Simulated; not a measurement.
The same ligand exchange along the group C, Si, Ge, Sn.

Gas-phase electronic energies from the program, PBE0-D4/def2-TZVP geometries. CCSD(T)/CBS is the MP2 limit (def2-TZVPP, def2-QZVPP) plus CCSD(T) − MP2 in def2-TZVPP, frozen cores. This one scheme is used for every species. DFT in def2-TZVPP. def2 core potentials past Kr. For Ge, Sn outer-core shells are correlated without core-valence functions, which leaves a few kJ/mol of doubt a bond. Scalar relativity is left out up to krypton. One conformer a species, not always the lowest.

```
                                                     reaction  PBE-D4 (kJ/mol)  CCSD(T)/CBS(def2) (kJ/mol)
                        `OC(F)(F)F` + H₂S → `FC(F)(F)S` + H₂O               32                          35
                  `O[Si](F)(F)F` + H₂S → `F[Si](F)(F)S` + H₂O               44                          58
`[OH][Ge]([F])([F])[F]` + H₂S → `[F][Ge]([F])([F])[SH]` + H₂O              -21                         -12
`[OH][Sn]([F])([F])[F]` + H₂S → `[F][Sn]([F])([F])[SH]` + H₂O              -53                         -49
```

Largest T1 diagnostic: 0.015, for `[OH][Sn]([F])([F])[F]`.

Wall-clock times of runs on species here (3 to 6 atoms): PBE-D4/def2-TZVPP single point (10 runs), 0.2 to 2.6 s each; PBE0-D4/def2-TZVP vibrational analysis (10 runs), 0.8 s to 1.7 min each. They ran on 2 to 4 threads of Arm Neoverse V1 or Arm Neoverse V2 (where recorded). Some hosts were shared, and the program was a development build.
